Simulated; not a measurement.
The plutonium ion Pu4+, 90 electrons, occupied as [Rn] 5f3.5 7p0.5 (fractional occupations, a model configuration). All-electron calculation, Dirac Kohn-Sham, PBE, spin-unpolarised, spherical densities, finite nucleus; open shells fill j = l - 1/2 first; Fermi nuclear charge, rms radius 5.8948 fm. Program: a radial shooting solver on a logarithmic mesh with Libxc functionals.

Normalised radial functions P(r) = r R(r) (large component), r in bohr:

```
   r/bohr * 5d3/2, o 6p3/2 (the largest magnitude, 1.28, reaches the edge; | marks zero, & curves that meet)
  0.00218                             &
 0.002559                             &
 0.002979                             &
 0.003495                             &
 0.004069                             &
 0.004775                             &
 0.005559                             *o
 0.006524                             *o
 0.007595                             *o
 0.008912                             *o
  0.01046                             * o
  0.01218                             |*o
  0.01429                             |*o
  0.01663                             |* o
  0.01952                             |* o
  0.02272                             | *o
  0.02667                             |  *o
  0.03104                             |   &
  0.03643                             |  o *
  0.04275                             |  o  *
  0.04977                             | o     *
  0.05841                             o        *
  0.06799                            o|         *
  0.07979                          o  |          *
  0.09289                         o   |         *
    0.109                        o    |       *
   0.1269                        o    |    *
   0.1489                          o  *
   0.1748                       *     |o
   0.2035                  *          |   o
   0.2388              *              |     o
   0.2779              *              |      o
   0.3262                  *          |    o
   0.3797                         *   |o
   0.4456                        o    |     *
   0.5188                    o        |               *
   0.6088                  o          |                      *
   0.7144                     o       |                          *
   0.8317                           o |                         *
    0.976                             |     o               *
    1.136                             |            o  *
    1.333                             |          *      o
    1.552                             |     *            o
    1.822                             |  *              o
    2.121                             |*            o
    2.488                             *         o
     2.92                             *     o
      3.4                             *  o
     3.99                             *o
    4.644                             &
     5.45                             &
    6.345                             &
    7.446                             &
    8.668                             &
    10.17                             &
```

5d3/2: eigenvalue -158.64 eV, 2 radial nodes at r = 0.149, 0.405 bohr, <r> = 0.822 bohr, 90 % of the charge inside 1.19 bohr. 6p3/2: eigenvalue -60.370 eV, 4 radial nodes at r = 0.0606, 0.170, 0.388, 0.873 bohr, <r> = 1.70 bohr, 90 % of the charge inside 2.42 bohr.

Time and hardware: the calculation behind this took 0.36 s (wall time) on one thread (processor not recorded).
